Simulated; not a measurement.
Results at the PBE0-D4/def2-TZVP geometry: LUMO energy (ωB97M-V/def2-TZVPP) 0.70 eV; LUMO energy (PBE0/def2-TZVPP) -1.18 eV; HOMO energy (ωB97M-V/def2-TZVPP) -10.32 eV.

Each molecule was computed in one conformer, which needn't be the lowest.

(1) Which molecule gave them?
A. `C[N](C)[GaH2]`
B. `C[O][Ga]([Br])[O][SiH3]`
C. `C[CH2][Ga]([F])[F]`
D. `[OH][Ga]([SH])[Cl]`

Answers

(1) D. The others give `C[CH2][Ga]([F])[F]`: 0.97, -0.73, -11.13; `C[O][Ga]([Br])[O][SiH3]`: 0.42, -1.43, -10.68; `C[N](C)[GaH2]`: 0.82, -0.83, -8.60.

Wall times of runs on species here: PBE0-D4/def2-TZVP vibrational analysis (2 runs), 2.6 to 2.8 min each. They ran on 4 threads of Arm Neoverse V1. Shared hosts; development build.
